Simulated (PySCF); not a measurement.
How PBE and B3LYP compare on the HOMO–LUMO gap of the Kohn–Sham levels of molecules with a metal or metalloid centre.

Values in eV, from PySCF. Where two bases are given, the first is that of PBE. B3LYP is a level with its own limits.

```tsv
system	basis	PBE	B3LYP	PBE − B3LYP
In(F)(Vi)2 singlet	def2-TZVP	4.08	5.67	-1.60
In(Me)2(nBu) singlet	def2-SVP	3.69	5.02	-1.33
In(Cl)(Br)(Vi) singlet	def2-TZVP	4.15	5.70	-1.54
Ge(H)3(Me) singlet	def2-TZVP	7.73	9.22	-1.49
Ge(OH)(OMe) singlet	def2-TZVP	4.38	5.94	-1.57
Al(H)3(NH3) singlet	def2-TZVP	4.96	6.51	-1.55
[SiH3]C[Si](Cl)(Cl)Cl singlet	def2-TZVP	6.55	8.42	-1.87
Ga(H)2(SiH3) singlet	def2-TZVP	3.63	5.03	-1.40
Si(Cl)3(Et) singlet	def2-TZVP	6.57	8.42	-1.85
F[SiH2]c1ccc([SiH2]F)cc1 singlet	def2-SVP	4.71	6.18	-1.47
Si(Me)(Cl)3 singlet	def2-TZVP	6.62	8.50	-1.88
Al(Vi)(OH)2 singlet	def2-TZVP	5.09	6.68	-1.58
Pb(Br)(OH) singlet	def2-TZVP	3.02	4.34	-1.32
Sn(F)(Cl)(NH2)2 singlet	def2-TZVP	4.00	5.80	-1.80
In(F)(Br)(NH2) singlet	def2-TZVP	3.50	5.15	-1.66
[Cl][Ge]([Cl])([Cl])[O][GeH3] singlet	def2-TZVP	4.71	6.65	-1.93
CC(C)[SiH2]c1ccccc1 singlet	def2-SVP	4.85	6.38	-1.53
OB(O)CCc1cccs1 singlet	def2-SVP	4.43	5.94	-1.51
C=C[SiH2]O[SiH3] singlet	def2-TZVP	5.21	6.95	-1.74
OB(O)/C=C\c1ccco1 singlet	def2-SVP	3.26	4.64	-1.37
[GeH3][SiH2]CBr singlet	def2-TZVP	5.06	6.76	-1.69
N[SiH2][SiH2]c1ccco1 singlet	def2-SVP	4.49	6.09	-1.60
CC[SiH2]C singlet	def2-TZVP	6.98	8.58	-1.60
C#C[SiH2]CC=C singlet	def2-TZVP	5.00	6.61	-1.61
```

Task: What do these rows say about the size and sign of the difference from B3LYP?

Result: The mean difference from B3LYP is -1.60 eV (median -1.59) and the mean absolute one 1.60 eV (median 1.59); PBE lies above in 0 and below in 24 of 24 cases. It is closest for Pb(Br)(OH) singlet (-1.32), In(Me)2(nBu) singlet (-1.33), OB(O)/C=C\c1ccco1 singlet (-1.37) and furthest off for [Cl][Ge]([Cl])([Cl])[O][GeH3] singlet (-1.93), Si(Me)(Cl)3 singlet (-1.88), [SiH3]C[Si](Cl)(Cl)Cl singlet (-1.87).
